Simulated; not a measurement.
Two isomers of CH8GaNSi: A = `C[SiH](N)[GaH2]`, B = `CN[SiH2][GaH2]`.

Program: an electronic-structure code. Geometries: PBE0-D4/def2-TZVP. ΔE: electronic, gas phase. CCSD(T)/CBS adds triple-zeta CCSD(T) − MP2 to the extrapolated MP2 energy (def2 sets, frozen cores). DFT in def2-TZVPP. B3LYP here is the variant with VWN-RPA as its local correlation; programs differ in this. For Ga outer-core shells are correlated without core-valence functions, which leaves a few kJ/mol of doubt a bond. Scalar relativity is left out up to krypton. One conformer a species, not always the lowest.

(1) Which is lower in electronic energy at CCSD(T)/CBS, and by how much? (Best estimate.)

(2) Give E(B) − E(A) in kcal/mol with CCSD(T)/def2-TZVPP, B2PLYP, ωB97M-V, B3LYP-D4, LDA (SPW92), CCSD/def2-TZVPP, BLYP-D4. (Best estimate.)

(3) Does the order hold for the free energy at 298.15 K (harmonic terms from PBE0-D4)? (An estimate is asked.)

Largest T1 diagnostic: 0.012.

Results:

(1) Computed: A, by 19.5 kcal/mol.

(2) Computed: CCSD(T)/def2-TZVPP 18.8, B2PLYP 18.7, ωB97M-V 19.4, B3LYP-D4 18.4, LDA (SPW92) 18.2, CCSD/def2-TZVPP 18.7, BLYP-D4 18.1. None reverses the order clearly.

(3) Computed: Yes: G(B) − G(A) = +19.2 kcal/mol, for one conformer each.

In def2-TZVPP, CCSD(T) changes the Hartree–Fock value by +1.9 kcal/mol (the triples alone add +0.2 kcal/mol) and MP2 changes it by +3.0 kcal/mol. Leaving LDA and LC-ωPBE aside and taking each functional with its dispersion term where it has one, the values, not all of them listed here, spread over 1.6 kcal/mol, from BLYP-D4 to r2SCAN-D4.

Wall-clock times of runs on species here (12 atoms): BLYP-D4/def2-TZVPP single point (2 runs), 2.6 to 3 s each on 2 to 4 threads; PBE0-D4/def2-TZVP vibrational analysis (2 runs), 1.7 to 2.8 min each on 2 to 4 threads, plus one NVIDIA H100 GPU for one of the runs. They ran on AMD EPYC 7R13 or Arm Neoverse V1. The hosts and some GPUs were shared with other jobs. The program was a development build.
